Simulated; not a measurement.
Reactions of `CC(C)(C)[CH2][Sn]([F])([F])[F]`.

Program: an electronic-structure code. Geometries: PBE0-D4/def2-TZVP. ΔE: electronic, gas phase. CCSD(T)/CBS adds triple-zeta CCSD(T) − MP2 to the extrapolated MP2 energy (def2 sets, frozen cores). This one scheme is used for every species, atoms too. For atomizations the MP2-based limit and the directly extrapolated one differ by several kJ/mol either way, and by 10 to 25 for some Ge, Se and Sn compounds, so smaller differences from it don't rank the levels. DFT in def2-TZVPP. No spin–orbit coupling; open shells (•) take unrestricted orbitals. Spin–orbit coupling would lower the free atoms: a little for C, F; strongly for Sn. Elements past krypton have def2 core potentials. Bonds to Sn are less sure, by a few kJ/mol each and by 10 to 20 or more in all where they break to atoms, as the def2 sets lack core-valence functions. One conformer a species, not always the lowest.

```json
{"reaction": "`CC(C)(C)[CH2][Sn]([F])([F])[F]` + NH₃ → `[NH2][Sn]([F])([F])[F]` + `CC(C)(C)C`", "r2SCAN-D4 (kJ/mol)": "10", "ωB97X-V (kJ/mol)": "7", "B2PLYP (kJ/mol)": "4", "B97M-V (kJ/mol)": "5"}
{"reaction": "`CC(C)(C)[CH2][Sn]([F])([F])[F]` + H₂O → `[OH][Sn]([F])([F])[F]` + `CC(C)(C)C`", "r2SCAN-D4 (kJ/mol)": "0", "ωB97X-V (kJ/mol)": "-2", "B2PLYP (kJ/mol)": "-6", "B97M-V (kJ/mol)": "-10"}
{"reaction": "`CC(C)(C)[CH2][Sn]([F])([F])[F]` + dimethylamine → `C[N](C)[Sn]([F])([F])[F]` + `CC(C)(C)C`", "r2SCAN-D4 (kJ/mol)": "12", "ωB97X-V (kJ/mol)": "10", "B2PLYP (kJ/mol)": "8", "B97M-V (kJ/mol)": "10"}
{"reaction": "`CC(C)(C)[CH2][Sn]([F])([F])[F]` + tert-butanol → `CC(C)(C)[O][Sn]([F])([F])[F]` + `CC(C)(C)C`", "r2SCAN-D4 (kJ/mol)": "-9", "ωB97X-V (kJ/mol)": "-8", "B2PLYP (kJ/mol)": "-9", "B97M-V (kJ/mol)": "-18"}
{"reaction": "`CC(C)(C)[CH2][Sn]([F])([F])[F]` → 5 C• + 3 F• + 11 H• + Sn•", "r2SCAN-D4 (kJ/mol)": "7829", "ωB97X-V (kJ/mol)": "7831", "B2PLYP (kJ/mol)": "7717", "B97M-V (kJ/mol)": "7840"}
{"reaction": "`CC(C)(C)[CH2][Sn]([F])([F])[F]` + CH₃NH₂ → `C[NH][Sn]([F])([F])[F]` + `CC(C)(C)C`", "r2SCAN-D4 (kJ/mol)": "11", "ωB97X-V (kJ/mol)": "8", "B2PLYP (kJ/mol)": "5", "B97M-V (kJ/mol)": "7"}
{"reaction": "`CC(C)(C)[CH2][Sn]([F])([F])[F]` + `N=C=O` → `O=C=[N][Sn]([F])([F])[F]` + `CC(C)(C)C`", "r2SCAN-D4 (kJ/mol)": "-8", "ωB97X-V (kJ/mol)": "-14", "B2PLYP (kJ/mol)": "-16", "B97M-V (kJ/mol)": "-19"}
{"reaction": "`CC(C)(C)[CH2][Sn]([F])([F])[F]` + CH₄ → `C[CH2][Sn]([F])([F])[F]` + `CC(C)C`", "r2SCAN-D4 (kJ/mol)": "26", "ωB97X-V (kJ/mol)": "24", "B2PLYP (kJ/mol)": "17", "B97M-V (kJ/mol)": "27"}
{"reaction": "`CC(C)(C)[CH2][Sn]([F])([F])[F]` + `[OH][Sn]([F])([F])[F]` → `CC(C)(C)[O][Sn]([F])([F])[F]` + `[CH3][Sn]([F])([F])[F]`", "r2SCAN-D4 (kJ/mol)": "13", "ωB97X-V (kJ/mol)": "14", "B2PLYP (kJ/mol)": "14", "B97M-V (kJ/mol)": "11"}
{"reaction": "`CC(C)(C)[CH2][Sn]([F])([F])[F]` + H₂ → `[CH3][Sn]([F])([F])[F]` + `CC(C)C`", "r2SCAN-D4 (kJ/mol)": "-52", "ωB97X-V (kJ/mol)": "-54", "B2PLYP (kJ/mol)": "-66", "B97M-V (kJ/mol)": "-58"}
```

Task: Give the CCSD(T)/CBS values in the same order. (An estimate is asked.)

Result: Computed: 14, 8, 10, -7, 7847, 12, -9, 29, 20, -47 kJ/mol.

Largest T1 diagnostic: 0.018, for `N=C=O`.

Wall times of runs on species here (2 to 20 atoms): PBE0-D4/def2-TZVPP single point (19 runs), 0.05 to 15 s each on 2 to 4 threads, plus one NVIDIA H100 GPU for 4 of the runs; r2SCAN-D4/def2-TZVPP single point (19 runs), 0.2 to 18 s each on 2 to 4 threads, plus one NVIDIA H100 GPU for 4 of the runs; B97M-V/def2-TZVPP single point (19 runs), 0.15 to 17 s each on 2 to 4 threads, plus one NVIDIA H100 GPU for 4 of the runs; PBE0-D4/def2-TZVP relaxation (19 runs), 0.15 to 53 s each on 2 to 4 threads, plus one NVIDIA H100 GPU for 4 of the runs; CCSD(T)/def2-TZVPP single point (19 runs), 0.1 s to 17 min each on 2 to 4 threads, plus one NVIDIA H100 GPU for 4 of the runs; PBE0-D4/def2-TZVP vibrational analysis (15 runs), 0.15 s to 4.1 min each on 2 to 4 threads, plus one NVIDIA H100 GPU for one of the runs. They ran on various AMD EPYC, Arm Neoverse and Intel Xeon processors (where recorded). Some hosts and some GPUs were shared with other jobs. The program was a development build.
